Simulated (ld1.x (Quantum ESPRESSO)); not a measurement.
**Building the TM potential for Mo (Z = 42) (LDA (PZ), scalar-relativistic).**

The input file (ld1.x (Quantum ESPRESSO) 7.5):

```
&input
   title='Mo', zed=42., rel=1, dft='PZ', iswitch=3,
   config='[Kr] 4d5 5s0 5p1',
   nld=3, rlderiv=2.35, eminld=-5.0, emaxld=5.0, deld=0.02
 /
 &inputp
   pseudotype=2, tm=.true., lloc=1,
   nlcc=.true.,
   file_pseudopw='Mo.UPF', file_wfcaegen='ae.wfc', file_wfcncgen='nc.wfc', file_beta='beta', file_chi='chi'
 /
3
5S  1  0   0.00   0.00  2.15  2.15  0.0
4D  3  2   5.00   0.00  1.55  1.55  0.0
4P  2  1   6.00   0.00  1.10  1.10  0.0
 &test
   configts(1)='4p6 4d5 5s0 5p1'
 /
```

Command:

```bash
ld1.x < Mo.in > Mo.out
```

Resulting log (shortened: banner, matrices, multipoles, cross overlaps and the repeated all-electron block are left out):

```
Program LD1 v.7.5
     --------------------------- All-electron run ----------------------------

     Mo
     scalar relativistic calculation

     atomic number is 42.00
     dft =PZ   lsd =0 sic =0 latt =0  beta=0.20 tr2=1.0E-14
     Exchange-correlation= PZ
                           (   1   1   0   0   0   0   0)
     mesh =1229 r(mesh) = 100.71859 a.u. xmin = -7.00 dx = 0.01250
     1 Ry =  13.60569312 eV, c = 137.03599908

     n l     nl                  e(Ry)          e(Ha)          e(eV)
     1 0     1S 1( 2.00)     -1455.0197      -727.5098    -19796.5510
     2 0     2S 1( 2.00)      -205.6327      -102.8164     -2797.7755
     2 1     2P 1( 6.00)      -183.9814       -91.9907     -2503.1938
     3 0     3S 1( 2.00)       -35.0405       -17.5203      -476.7509
     3 1     3P 1( 6.00)       -27.9458       -13.9729      -380.2217
     4 0     4S 1( 2.00)        -4.8343        -2.4172       -65.7740
     4 1     4P 1( 6.00)        -2.9361        -1.4681       -39.9481
     3 2     3D 1(10.00)       -16.3632        -8.1816      -222.6326
     4 2     4D 1( 5.00)        -0.3821        -0.1911        -5.1993
     5 0     5S 1( 0.00)        -0.3851        -0.1926        -5.2396
     5 1     5P 1( 1.00)        -0.1393        -0.0697        -1.8958

     final scf error:  9.2E-15 reached in  33 iterations

     Etot =   -8088.597221 Ry,   -4044.298611 Ha, -110050.971589 eV

     Ekin =    8337.600694 Ry,    4168.800347 Ha,  113438.836424 eV
     Encl =  -19498.160260 Ry,   -9749.080130 Ha, -265285.984954 eV
     Eh   =    3310.280014 Ry,    1655.140007 Ha,   45038.654028 eV
     Exc  =    -238.317670 Ry,    -119.158835 Ha,   -3242.477087 eV

     normalization and overlap integrals

     s(1S/1S) =  1.000000  <r> =   0.0352  <r2> =    0.0017  r(max) =   0.0229
     s(2S/2S) =  1.000000  <r> =   0.1539  <r2> =    0.0279  r(max) =   0.1303
     s(2P/2P) =  1.000000  <r> =   0.1340  <r2> =    0.0219  r(max) =   0.1041
     s(3S/3S) =  1.000000  <r> =   0.4297  <r2> =    0.2116  r(max) =   0.3819
     s(3P/3P) =  1.000000  <r> =   0.4312  <r2> =    0.2165  r(max) =   0.3771
     s(4S/4S) =  1.000000  <r> =   1.1063  <r2> =    1.3895  r(max) =   0.9874
     s(4P/4P) =  1.000000  <r> =   1.2368  <r2> =    1.7586  r(max) =   1.0643
     s(3D/3D) =  1.000000  <r> =   0.4156  <r2> =    0.2078  r(max) =   0.3206
     s(4D/4D) =  1.000000  <r> =   1.9563  <r2> =    4.7938  r(max) =   1.3838
     s(5S/5S) =  1.000000  <r> =   3.4672  <r2> =   13.8134  r(max) =   2.8572
     s(5P/5P) =  1.000000  <r> =   4.9410  <r2> =   28.5601  r(max) =   3.9053

     ------------------------ End of All-electron run ------------------------

     --------------------- Generating NC pseudopotential ---------------------

      Generating local pot.: lloc=1, matching radius rcloc =   1.1000

      Computing core charge for nlcc:

       r > 0.77 : true rho core
       r < 0.77 : rho core = a sin(br)/r    a=  19.38  b=   3.39

      Integrated core pseudo-charge :   8.11

      Wfc   5S  rcut= 2.143  Using Troullier-Martins method

      Wfc   4D  rcut= 1.549  Using Troullier-Martins method

     ------------------- End of pseudopotential generation -------------------

     Computing logarithmic derivative in   2.35396
     Computing logarithmic derivative in   2.35396
     Computing the partial wave expansion
     R is outside the sphere for l=    0 j= 0.00
       no projector for channel:   1
     R is outside the sphere for l=    2 j= 0.00

     ---------------------- Testing the pseudopotential ----------------------

     Mo
     scalar relativistic calculation

     atomic number is 42.00   valence charge is 12.00
     dft =PZ   lsd =0 sic =0 latt =0  beta=0.20 tr2=1.0E-14
     mesh =1229 r(mesh) = 100.71859 xmin = -7.00 dx = 0.01250

     n l     nl             e AE (Ry)        e PS (Ry)    De AE-PS (Ry)
     2 1     4P   1( 6.00)       -2.93613       -2.93617        0.00004
     3 2     4D   1( 5.00)       -0.38214       -0.38213       -0.00001
     1 0     5S   1( 0.00)       -0.38510       -0.38510       -0.00000
     3 1     5P   1( 1.00)       -0.13934       -0.14007        0.00073

     eps = 5.9E-15  iter = 12

     Etot =   -8088.597221 Ry,   -4044.298611 Ha, -110050.971589 eV
     Etotps =  -107.087433 Ry,     -53.543717 Ha,   -1456.998754 eV

     Ekin =      40.871031 Ry,      20.435516 Ha,     556.078710 eV
     Encl =    -195.884472 Ry,     -97.942236 Ha,   -2665.144016 eV
     Ehrt =      76.777607 Ry,      38.388804 Ha,    1044.612562 eV
     Ecxc =     -27.958181 Ry,     -13.979090 Ha,    -380.390429 eV
     (Ecc =     -13.079799 Ry,      -6.539900 Ha,    -177.959733 eV)
     Epseu=      -0.893419 Ry,      -0.446709 Ha,     -12.155582 eV

     ---------------------- End of pseudopotential test ----------------------
```

Note: ghost state, extra bound levels that the all-electron valence spectrum of the same l lacks: s at -16.1 eV. A true bound ghost makes a file unfit for plane-wave use. ld1.x takes every shell without a wave as core, so the model core holds the 5p electrons as well and exchange and correlation see them twice. This cancels in the reference configuration, but the file is broken for other ones, and its errors say nothing about a proper core correction.

Generation and configuration tests took about 1.6 s on one core of a shared server CPU.
